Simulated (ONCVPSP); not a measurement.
# Plane-wave convergence, ONCV potential for protactinium

```
Element                 : protactinium (Pa)
Generator               : ONCVPSP 4.0.1
Type                    : optimised norm-conserving Vanderbilt (ONCV)
Functional              : PBE
Relativity              : scalar-relativistic
Frozen core             : [Xe] 4f14 5d10
Valence charge          : 13
Reference configuration : 5f2 6s2 6p6 6d2 7s1
Partial waves           : 6s+7s: rc 2.50 bohr, ncon 4, nbas 8, qcut 6.1 1/bohr, 2 projectors; 6p: rc 2.75 bohr, ncon 5, nbas 9, qcut 6.4 1/bohr, 1 projector; 6d: rc 3.30 bohr, ncon 4, nbas 7, qcut 3.2 1/bohr, 2 projectors, debl 2.3 Ha; 5f: rc 1.90 bohr, ncon 4, nbas 8, qcut 10 1/bohr, local
Local potential         : the f channel
Core correction         : Teter function, fcfact 3.25, rcfact 1.3
```

For each optimised wave give the share of its norm inside rc, the residual kinetic energy above qcut (Ha) and the cutoffs (Ha) for errors of 10, 1, 0.1 and 0.01 mHa per electron.

```json
{"wave": "6s", "norm inside rc": "0.965", "residual KE": "2.6e-08", "10 mHa": "8.1", "1 mHa": "10.8", "0.1 mHa": "12.9", "0.01 mHa": "14.7"}
{"wave": "7s", "norm inside rc": "0.083", "residual KE": "2.6e-08", "10 mHa": "6.5", "1 mHa": "10.0", "0.1 mHa": "12.6", "0.01 mHa": "14.7"}
{"wave": "6p", "norm inside rc": "0.910", "residual KE": "4.0e-08", "10 mHa": "8.7", "1 mHa": "12.2", "0.1 mHa": "14.8", "0.01 mHa": "16.7"}
{"wave": "6d", "norm inside rc": "0.543", "residual KE": "1.2e-04", "10 mHa": "3.0", "1 mHa": "4.1", "0.1 mHa": "5.6", "0.01 mHa": "12.9"}
{"wave": "d projector 2", "norm inside rc": "0.225", "residual KE": "2.0e-03", "10 mHa": "4.7", "1 mHa": "5.7", "0.1 mHa": "11.4", "0.01 mHa": "17.1"}
{"wave": "5f", "norm inside rc": "0.717", "residual KE": "9.4e-07", "10 mHa": "29.1", "1 mHa": "35.0", "0.1 mHa": "39.8", "0.01 mHa": "43.9"}
```

The occupied waves need 35 Ha and 40 Ha for 1 and 0.1 mHa. Note: ghosts flagged at negative energy: s at -134.4 eV, p at -52.2 eV; GHOST(+) flagged for d at 92.7 eV. A true bound ghost makes a file unfit for plane-wave use. 2 of 4 tests not solved or not reliable.

The ONCVPSP run behind this took 5.6 s (wall time) on one thread (processor not recorded).
